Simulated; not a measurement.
Reaction (substitution at a C–Si bond): `C[SiH]1BS1` + `[CH3][GeH]([OH])[SeH]` → `C[O][GeH]([CH3])[SeH]` + `B1[SiH2]S1`

Program: an electronic-structure code. Geometries: PBE0-D4/def2-TZVP. ΔE: electronic, gas phase. CCSD(T)/CBS adds triple-zeta CCSD(T) − MP2 to the extrapolated MP2 energy (def2 sets, frozen cores). Functionals use def2-TZVPP. B3LYP here is the variant with VWN-RPA as its local correlation; programs differ in this. For Ge, Se outer-core shells are correlated without core-valence functions, which leaves a few kJ/mol of doubt a bond. Scalar relativity is left out up to krypton. Each species was taken in one conformer, which may not be the lowest.

```
          level  ΔE (kJ/mol)  difference from CCSD(T)/CBS
         PBE-D4        101.2                         -2.2
      r2SCAN-D4        104.3                          0.9
       B3LYP-D4         96.5                         -6.9
            PBE        102.8                         -0.6
         r2SCAN        104.9                          1.5
           PBE0        105.0                          1.6
          B3LYP         98.8                         -4.6
 MP2/def2-TZVPP        107.0                          3.6
CCSD/def2-TZVPP         99.3                         -4.1
  MP2/CBS(def2)        111.1                          7.7
    CCSD(T)/CBS        103.4                            0
```

Largest T1 diagnostic among the species: 0.017.

In def2-TZVPP, CCSD(T) changes the Hartree–Fock value by +5.4 kJ/mol (the triples alone add +0.0 kJ/mol) and MP2 changes it by +13.1 kJ/mol.

CCSD(T)/CBS has its own doubt, a few kJ/mol and more with outer-core shells, so smaller differences from it don't rank the levels.

Wall-clock times of runs on species here (6 to 13 atoms): PBE-D4/def2-TZVPP single point (4 runs), 1.9 to 12 s each on 2 to 4 threads, plus one NVIDIA H100 GPU for one of the runs; PBE0-D4/def2-TZVP vibrational analysis (2 runs), 49 s to 2.2 min each on 2 threads. They ran on various AMD EPYC and Arm Neoverse processors. The hosts and some GPUs were shared with other jobs. The program was a development build.
